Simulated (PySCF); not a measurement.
# Radial density of Ds⁷⁹⁺ (darmstadtium, charge +79)

r2SCAN0, [Ar] 3d10 4s2 4p1, 2P determinant. All numbers are calculated (PySCF 2.14, the non-relativistic Hamiltonian (point nucleus), in an uncontracted even-tempered set (17 s from 15 bohr⁻², ratio 2.5; 11 p from 20 bohr⁻², ratio 2.5; 7 d from 36 bohr⁻², ratio 2.5; 4 f from 91 bohr⁻², ratio 2.7; 4 g from 140 bohr⁻², ratio 2.7)).

| r (bohr) | 4πr²ρ (e/bohr) | 4πr²(ρα − ρβ) |
| --- | --- | --- |
| 0.000217 | 0.5454 | 0.0000 |
| 0.000365 | 1.494 | 0.0000 |
| 0.000613 | 4.001 | 0.0000 |
| 0.00103 | 10.32 | 0.0001 |
| 0.00174 | 25.02 | 0.0005 |
| 0.00292 | 54.60 | 0.0035 |
| 0.00491 | 100.1 | 0.0216 |
| 0.00826 | 139.0 | 0.1175 |
| 0.0139 | 137.1 | 0.4809 |
| 0.0234 | 145.0 | 1.1453 |
| 0.0393 | 202.1 | 0.6763 |
| 0.0661 | 165.0 | 0.4600 |
| 0.111 | 178.0 | 1.9373 |
| 0.187 | 52.33 | 1.9864 |
| 0.315 | 13.06 | 4.0635 |
| 0.529 | 0.1624 | 0.0258 |

A non-relativistic calculation at this Z misses sizeable relativistic shifts. Spin-orbit coupling, absent here, splits the open shell strongly.
